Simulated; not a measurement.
C2H3BZn, SMILES `C#C[BH][ZnH]` at its PBE0-D4/def2-TZVP geometry, where that method's forces vanish. Charge 0, multiplicity 1.

```xyz
7

C     0.3056    0.2510    2.0816
C     0.3239    0.4049    0.8778
B     0.3089    0.5379   -0.6108
Zn   -0.6882   -0.8705   -1.7705
H     0.2971    0.1271    3.1401
H     0.8879    1.4758   -1.0813
H    -1.4353   -1.9261   -2.6369
```

What forces (eV/Å) does PBE-D4/def2-TZVPP give on these atoms? (Best estimate.)

The calculation gave: 
```
C1  -0.016 -0.126  0.968
C2   0.001  0.126 -1.180
B3  -0.065 -0.106  0.064
Zn4  0.013  0.019  0.007
H5  -0.001 -0.025  0.214
H6   0.055  0.093 -0.091
H7   0.013  0.018  0.017
```

Wall-clock time of a run on this molecule: PBE0-D4/def2-TZVP vibrational analysis, 1.8 min. It ran on 2 threads of Arm Neoverse V2. Shared host; development build.
